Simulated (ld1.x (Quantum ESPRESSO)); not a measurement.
## Building the TM semilocal potential for Rh (LDA (PZ), scalar-relativistic).

```json
{
 "Element": "Rh (Z = 45)",
 "Generator": "ld1.x (Quantum ESPRESSO) 7.5",
 "Type": "norm-conserving Troullier–Martins (semilocal form)",
 "Functional": "LDA (PZ)",
 "Relativity": "scalar-relativistic",
 "Frozen core": "[Ar] 3d10",
 "Valence charge": "17",
 "Reference configuration": "4s2 4p6 4d8 5s0.75 5p0.25",
 "Partial waves": "4s (bound): rc 1.35 bohr; 4p (bound): rc 1.50 bohr; 4d (bound): rc 1.65 bohr",
 "Local potential": "the d channel",
 "Core correction": "a·sin(br)/r model core, default radius (core density twice the valence density)"
}
```

Occupied shells without a wave of their own: 5p, 5s. They enter only through the test configuration that unscreens the potential, and ld1.x also counts them in the model core charge.

Does the generator finish with these settings?

Yes, a potential is produced.

Estimate the cutoffs (Ry, on a coarse ladder) from which the occupation-weighted sum of valence levels, in a spherical-Bessel basis at the reference potential, stays within 10 and 1 mRy of its value at 400 Ry.

90 Ry and 140 Ry.

Which valence shell sets the plane-wave cutoff?

4s: its level needs 100 Ry to come within 1 mRy, against 60 Ry for 4p.

Tests: 4s2 4p6 4d8 5s1 5p0; 4s2 4p6 4d8 5s0 5p0; 4s2 4p6 4d7 5s0 5p0; 4s2 4p6 4d5 5s0 5p0; 4s2 4p6 4d8.5 5s0.5 5p0; 4s1 4p6 4d8 5s1 5p0; 4s2 4p6 4d9 5s0 5p0. Which has the largest error in its energy relative to the reference configuration, and how large is it?

4s2 4p6 4d5 5s0 5p0, with -1914 meV (all-electron minus pseudo) on +106.53 eV.

ld1.x takes every shell without a wave as core, so the model core holds the 5p, 5s electrons as well and exchange and correlation see them twice. This cancels in the reference configuration, but the file is broken for other ones, and its errors say nothing about a proper core correction.

Timing: the run behind this needed 3.2 s on one thread (processor not recorded).
